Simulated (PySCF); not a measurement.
Someone meant to run M06/STO-3G in PySCF on C5H15N2Si (SMILES CN(C)[Si](C)N(C)C), doublet, geometry from GFN2-xTB.

Here is a job for PySCF.
```python
from pyscf import gto, scf, dft

mol = gto.Mole()
mol.atom = '''
    C     2.42911425    0.14893972    1.29946826
    N     1.35903917   -0.26522210    0.43359287
    C     1.49560796   -1.62915642   -0.00208307
    Si   -0.12147409    0.64906371    0.39536643
    C     0.24816781    2.23045437   -0.61350139
    N    -1.29164595   -0.33051078   -0.44587289
    C    -2.19130465    0.22706462   -1.41904632
    C    -1.85372746   -1.49179075    0.19462288
    H     2.28970945    1.18924391    1.58019373
    H     2.47019164   -0.45518302    2.21506570
    H     3.39018434    0.04643618    0.78529525
    H     0.71099494   -1.86270648   -0.71486176
    H     2.46694213   -1.76200953   -0.48989427
    H     1.44206548   -2.33799598    0.83563189
    H    -0.60237413    2.90364485   -0.63812357
    H     1.08081107    2.76952925   -0.17391572
    H     0.52133067    1.98375771   -1.63803406
    H    -3.13667552    0.55211813   -0.96396338
    H    -1.73205897    1.07876649   -1.90964269
    H    -2.42678671   -0.52811780   -2.17580139
    H    -2.81399645   -1.26342747    0.67485946
    H    -2.02788702   -2.28006011   -0.54535953
    H    -1.17071372   -1.86382743    0.95261815
'''
mol.basis = 'sto-3g'
mol.spin = 1
mol.verbose = 4
mol.charge = 1
mol.build()

mf = dft.UKS(mol)
mf.xc = 'm06'
mf.kernel()
mf.analyze()
```

Output, abridged:

```
Traceback (most recent call last):
  File "input.py", line 33, in <module>
  File "site-packages/pyscf/gto/mole.py", line 2604, in build
  File "site-packages/pyscf/gto/mole.py", line 2392, in nelec
RuntimeError: Electron number 72 and spin 1 are not consistent
Note mol.spin = 2S = Nalpha - Nbeta, not 2S+1
```

### Question
Find the mistake and give the fix.

### Answer
The charge was typed as 1. The program stops before any SCF cycle: `RuntimeError: Electron number 72 and spin 1 are not consistent`. Mend: charge=0.
```diff
 mol.spin = 1
-mol.charge = 1
 mol.build()
```
The mended run converges to -591.02599 Eh.
